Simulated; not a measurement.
Polarisabilities and homonuclear dispersion coefficients (atomic units). Level of theory: scalar-relativistic Kohn-Sham, exchange-only LDA, spin-polarised, spherical densities, finite nucleus; open shells are filled with parallel spins first (spin-orbit coupling, left out, can overturn this in heavy ions); Fermi nuclear charge, rms radius of each element as measured or else 0.836 A^(1/3) + 0.57 fm (a radial shooting solver on a logarithmic mesh with Libxc functionals). Response by self-consistent Sternheimer equations with the Hartree and adiabatic exchange-only LDA kernel, the relativistic mass of each level held fixed and spin-orbit coupling left out. For heavy and open-shell atoms this level of theory can miss by tens of per cent. "Uncoupled" leaves out the induced potential. Quadrupole and octupole values are given only where no p, d or f shell is open.

\begin{tabular}{lrrrrrrrr}
species & configuration & alpha1 (bohr^3) & alpha1, uncoupled & alpha2 (bohr^5) & alpha3 (bohr^7) & C6 & C8 & recommended alpha1 \\ \hline
Sn+ & [Kr] 4d10 5s2 5p1 & 27.70 & 46.64 & - & - & 214.8 & - & - \\
Bk & [Rn] 5f9 7s2 & 140.1 & 283.4 & - & - & 2096 & - & 125 +/- 25 \\
Tb3+ & [Xe] 4f8 & 5.722 & 11.05 & - & - & 31.30 & - & - \\
Cs & [Xe] 6s1 & 422.8 & 525.3 & 15390 & 616300 & 7387 & 1447000 & 400.9 +/- 0.7 \\
\end{tabular}

Recommended values: Schwerdtfeger and Nagle, table of static dipole polarisabilities (2023 update), measured or computed.

Timing: 4 timed runs behind this needed 1.2 to 3.4 s of wall time each, on one thread (processor not recorded).
